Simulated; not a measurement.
Two isomers of C3H5F3O: A = `FCOCC(F)F`, B = `OC(F)(CF)CF`.

Computed with an electronic-structure code on PBE0-D4/def2-TZVP structures; ΔE is electronic, products minus reactants. CCSD(T)/CBS adds triple-zeta CCSD(T) − MP2 to the extrapolated MP2 energy (def2 sets, frozen cores). DFT in def2-TZVPP. B3LYP here is the variant with VWN-RPA as its local correlation; programs differ in this. One conformer a species, not always the lowest.

(1) Which is lower in electronic energy at CCSD(T)/CBS, and by how much? (An estimate is asked.)

(2) Give E(B) − E(A) in kcal/mol with PBE-D4, ωB97M-V, PBE0-D4, B2PLYP, MP2/def2-TZVPP, B3LYP-D4, r2SCAN-D4. (An estimate is asked.)

Largest T1 diagnostic: 0.012.

Results:

(1) The program gave: B, by 6.6 kcal/mol.

(2) The program gave: PBE-D4 -4.9, ωB97M-V -6.2, PBE0-D4 -5.5, B2PLYP -4.9, MP2/def2-TZVPP -6.2, B3LYP-D4 -4.8, r2SCAN-D4 -5.7. None reverses the order clearly.

In def2-TZVPP, CCSD(T) changes the Hartree–Fock value by −2.3 kcal/mol (the triples alone add −0.1 kcal/mol) and MP2 changes it by −2.7 kcal/mol.

Wall-clock times of runs on species here: CCSD(T)/def2-TZVPP single point (2 runs), 5.5 s to 8.4 min each. They ran on 2 to 4 threads of AMD EPYC 7R13 or Arm Neoverse V2, plus one NVIDIA H100 GPU for one of the runs. Shared hosts and GPUs; development build.
